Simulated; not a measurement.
The numbers below are computed, except where a source is named.
Be IV, 1 electrons, occupied as 1s1. Code: a radial shooting solver on a logarithmic mesh with Libxc functionals. Model: non-relativistic Kohn-Sham, AM05, spin-polarised, spherical densities, point nucleus; open shells are filled with parallel spins first.

Normalised radial functions P(r) = r R(r), r in bohr:

r         1s up
0.01259  0.1904
0.01575  0.2352
0.01986  0.2917
0.02484  0.3577
0.03133  0.4396
0.0392   0.5329
0.04943  0.6450
0.06185  0.7678
0.07737  0.9025
0.09758  1.0496
0.1221   1.1904
0.154    1.3214
0.1926   1.4165
0.2429   1.4616
0.3039   1.4345
0.3802   1.3256
0.4794   1.1284
0.5998   0.8778
0.7564   0.5981
0.9464   0.3560
1.193    0.1718
1.493    0.0675

1s up: eigenvalue -190.48 eV, 0 radial nodes, <r> = 0.380 bohr, 90 % of the charge inside 0.675 bohr.

Run time: the calculation behind this needed 0.03 s of wall time on one thread (processor not recorded).
